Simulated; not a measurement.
Results of a calculation; reference values are marked as such.
Cf I, 98 electrons, occupied as [Rn] 5f10 7s2 (the NIST ground configuration). Code: a radial shooting solver on a logarithmic mesh with Libxc functionals. Model: scalar-relativistic Kohn-Sham, HCTH/407, spin-polarised, spherical densities, point nucleus; open shells are filled with parallel spins first (spin-orbit coupling, left out, can overturn this in heavy ions).

Normalised radial functions P(r) = r R(r), r in bohr:

```
   r/bohr * 6s down, o 6p up, + 5f down (the largest magnitude, 1.06, reaches the edge; | marks zero, & curves that meet)
 0.001416                             &  *
 0.001675                             &  *
 0.001981                             &  *
 0.002343                             &  *
 0.002772                             &  *
 0.003279                             &   *
 0.003879                             +o  *
 0.004588                             +o  *
 0.005428                             +o  *
 0.006421                             +o *
 0.007656                             + o*
 0.009057                             + &
  0.01071                             + &
  0.01267                             &  o
  0.01499                            *+  o
  0.01774                           * +   o
  0.02098                          *  +   o
  0.02482                        *    +   o
  0.02936                        *    +   o
  0.03473                        *    +   o
  0.04108                         *   |+ o
  0.04899                           * |&
  0.05795                            o* +
  0.06855                          o  | + *
  0.08109                        o    |   + *
  0.09592                       o     |    +  *
   0.1135                       o     |     *+
   0.1342                          o  |  *     +
   0.1588                          *  |o         +
   0.1878                     *       |    o       +
   0.2222                   *         |       o    +
   0.2649                     *       |       o  +
   0.3134                            *|   o  +
   0.3708                           o |+     *
   0.4386                     o +     |             *
   0.5188                +o           |             *
   0.6137          +       o          |       *
    0.726     +                   &   |
   0.8588    +        *               |    o
    1.016    *+                       |              o
    1.202  *     +                    |                    o
    1.422     *     +                 |                       o
    1.695           *   +             |                     o
    2.005                 * +         |                o
    2.372                      +*     |           o
    2.806                        + *  |       o
    3.319                          + *|   o
    3.927                           + * o
    4.645                            +*o
    5.495                            +&
      6.5                             &
    7.689                             &
    9.169                             &
    10.85                             &
    12.83                             &
    15.18                             &
    17.95                             &
    21.24                             &
```

6s down: eigenvalue -55.382 eV, 5 radial nodes at r = 0.0136, 0.0570, 0.147, 0.321, 0.687 bohr, <r> = 1.30 bohr, 90 % of the charge inside 1.86 bohr. 6p up: eigenvalue -25.248 eV, 4 radial nodes at r = 0.0546, 0.155, 0.353, 0.787 bohr, <r> = 1.64 bohr, 90 % of the charge inside 2.38 bohr. 5f down: eigenvalue -3.229 eV, 1 radial node at r = 0.383 bohr, <r> = 1.22 bohr, 90 % of the charge inside 2.00 bohr.

The run behind this needed 0.4 s (wall time) on one thread (processor not recorded).
